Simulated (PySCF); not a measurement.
Si(F)2(Br)(NH2) (BrF₂H₂NSi), SMILES N[Si](F)(F)Br. Atoms are numbered in the order given.

```xyz
7

N      1.4176     1.6565     0.0000
Si    -0.0443     0.8140     0.0000
F     -0.8762     1.2226     1.3093
F     -0.8762     1.2226    -1.3093
Br     0.0719    -1.3844     0.0000
H      1.9764     1.7288     0.8419
H      1.9764     1.7288    -0.8419
```

Coordinates come from a PBE0-D3(BJ)/def2-SVP optimisation. The structure was generated by enumeration, and PubChem lists no compound with its InChIKey, so it may never have been made. The values are those of a single conformer.

Calculation: PBE0/def2-TZVP in PySCF.

ESP charges are fitted to the potential on shells at 1.4 to 2.0 van der Waals radii. Atomic charges (e):

```
atom  meta-Löwdin  Mulliken  Löwdin  ESP fit    IAO
----  -----------  --------  ------  -------  -----
N1          -0.75     -0.60   -0.22    -0.83  -0.89
Si2          1.47      0.86   -0.41     0.52   1.61
F3          -0.49     -0.29    0.03    -0.17  -0.53
F4          -0.49     -0.29    0.03    -0.17  -0.53
Br5         -0.26     -0.20    0.22    -0.12  -0.26
H6           0.26      0.26    0.17     0.38   0.30
H7           0.26      0.26    0.17     0.38   0.30
```

Question: Give the Mayer and Wiberg (Löwdin basis) orders of the bonds. (An estimate is asked for; the answer gives what the named calculation found.)

Answer: 
```
bond     Mayer  Wiberg
-------  -----  ------
N1–Si2    1.24    1.58
Si2–F3    1.14    1.71
Si2–F4    1.14    1.71
Si2–Br5   1.17    1.77
N1–H6     0.90    0.94
N1–H7     0.90    0.94
```
